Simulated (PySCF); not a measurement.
Two species compared at the same levels of theory.

First species: C8H9N.
Geometry (GFN2-xTB, Å), atoms numbered from 1 in this order:
```
atom  x, y, z in Å
C1     3.170    1.114   -0.148
N2     2.019    1.220   -0.635
C3     0.987    0.341   -0.347
C4     1.158   -1.043   -0.384
C5     0.074   -1.872   -0.172
C6    -1.176   -1.339    0.090
C7    -1.363    0.038    0.130
C8    -2.719    0.622    0.390
C9    -0.279    0.869   -0.105
H10    3.467    0.370    0.597
H11    3.926    1.818   -0.467
H12    2.133   -1.454   -0.605
H13    0.205   -2.944   -0.206
H14   -2.016   -1.997    0.261
H15   -3.365   -0.098    0.886
H16   -2.644    1.514    1.007
H17   -3.188    0.906   -0.553
H18   -0.397    1.942   -0.081
```

Second species: C3H3N3.
Numbering: `[cH:1]1[cH:2][n:3][n:4][cH:5][n:6]1` (hydrogens: H7 on C1; H8 on C2; H9 on C5)

Levels: PBE0/pcSseg-1 for dipole moment, HOMO energy, LUMO energy and HOMO–LUMO gap; GFN2-xTB for rotational constant A and rotational constant C. Geometries: GFN2-xTB. All species are isolated and taken at one optimised geometry, non-relativistic unless stated. Electronic properties by PySCF.

Dipoles, sizes and rotational constants follow the conformer. The torsions of the flexible species, by atom-mapped SMILES:
- `[CH2:1]=[N:2][c:3]1[cH:4][cH:5][cH:6][c:7]([CH3:8])[cH:9]1`: C1–N2–C3–C4 -47°

Question: Which of the two has the higher HOMO–LUMO gap, and by how much?

Answer: The first: 5.48 eV against 4.82 eV, a difference of 0.66 eV.

Question: Which has the higher rotational constant A?

Answer: The second: 6.671 GHz against 3.486 GHz, a difference of 3.185 GHz.

Question: Which has the higher rotational constant C?

Answer: The second: 3.244 GHz against 0.912 GHz, a difference of 2.332 GHz.

Question: Which has the higher LUMO energy?

Answer: The first: -1.04 eV against -2.16 eV, a difference of 1.12 eV.

Question: Which of the two has the higher HOMO energy, and by how much?

Answer: The first: -6.52 eV against -6.98 eV, a difference of 0.46 eV.

Question: Which of the two has the higher dipole moment, and by how much?

Answer: The second: 2.66 D against 1.22 D, a difference of 1.44 D.

On the first: The dipole equals about 4.1 × 10⁻³⁰ C·m (1 D = 3.33564 × 10⁻³⁰ C·m).

On the second: The dipole equals about 8.9 × 10⁻³⁰ C·m (1 D = 3.33564 × 10⁻³⁰ C·m). A dipole of 2.66 D is allowed in Cs, and pure rotational transitions are dipole-allowed.

Cost: of two timed runs behind this (PBE0/pcSseg-1 NMR shielding; inputs of 9 to 18 atoms), the shorter took 10 s of wall time and the longer 30 s, on one thread (processor not recorded).
